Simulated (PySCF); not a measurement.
Isomers of C5H8F3N, one GFN2-xTB conformer each. Single-point energies are computed at PBE0/pcSseg-1 (PySCF, gas phase, no added dispersion term), electronic only.

Problem. Rank them by PBE0/pcSseg-1 energy, lowest first (kJ/mol).
A. `[H]/[N:5]=[C:4](\[CH2:3][CH2:2][CH3:1])[C:6]([F:7])([F:8])[F:9]` with C1–C2–C3–C4 -179°, C2–C3–C4–N5 -3°
B. `[CH3:1][NH:2][C@H:3]([CH3:4])[C:5]([F:6])=[C:7]([F:8])[F:9]` with C1–N2–C3–C4 -173°, N2–C3–C5–F6 64°
C. `[F:1][C:2]([F:3])([F:4])[CH2:5][NH:6][CH:7]1[CH2:8][CH2:9]1` with C2–C5–N6–C7 -65°, C5–N6–C7–C8 164°
D. `[CH3:1][C:2]([CH3:3])=[N:4][CH2:5][C:6]([F:7])([F:8])[F:9]` with C2–N4–C5–C6 180°

Solution. D (0.0), A (10.0), C (69.1), B (142.1).

As drawn, the lowest has a C=N bond, which the highest lacks; the highest has an N–H bond and a C=C bond outside aromatic rings, which the lowest lacks. Neighbours about 10 kJ/mol apart or less (CC(C)=NCC(F)(F)F and [H]/N=C(\CCC)C(F)(F)F) can change places with a better method, another conformer or zero-point energy. GFN2-xTB itself gives, in the same order: 0.0, 47.4, 46.7, 96.3. Both levels put the same isomer lowest; measured from each level's own lowest isomer, the values differ by up to 45.8 kJ/mol (CN[C@H](C)C(F)=C(F)F: 96.3 against 142.1).

Problem. Which frontier levels, dipoles and rotational constants go with these structures?

Solution. 
```
               SMILES  HOMO (eV, PBE0/pcSseg-1)  LUMO (eV)  dipole (D)       A, B, C (MHz)
     CC(C)=NCC(F)(F)F                     -7.43      -0.21        4.51  3327, 808.7, 743.7
[H]/N=C(\CCC)C(F)(F)F                     -8.15      -0.78        3.89  3096, 873.5, 784.1
      FC(F)(F)CNC1CC1                     -6.56       1.53        1.32   3353, 1028, 952.7
 CN[C@H](C)C(F)=C(F)F                     -6.76       0.68        1.12   2084, 1120, 994.4
```

Problem. As an exercise, what shares would exp(−E/RT) give at 1000 K from these electronic energies alone (no entropy, no degeneracies)?

Solution. RT = 8.314 kJ/mol: CC(C)=NCC(F)(F)F 76.8 %, [H]/N=C(\CCC)C(F)(F)F 23.1 %, FC(F)(F)CNC1CC1 under 0.1 %, CN[C@H](C)C(F)=C(F)F under 0.1 %.

Cost: 4 timed runs behind this (PBE0/pcSseg-1 NMR shielding; inputs of 17 atoms) took 24 s to 1.8 min of wall time each, on one thread of Arm Neoverse V2 (where recorded). Some hosts were shared, so the times are rough.
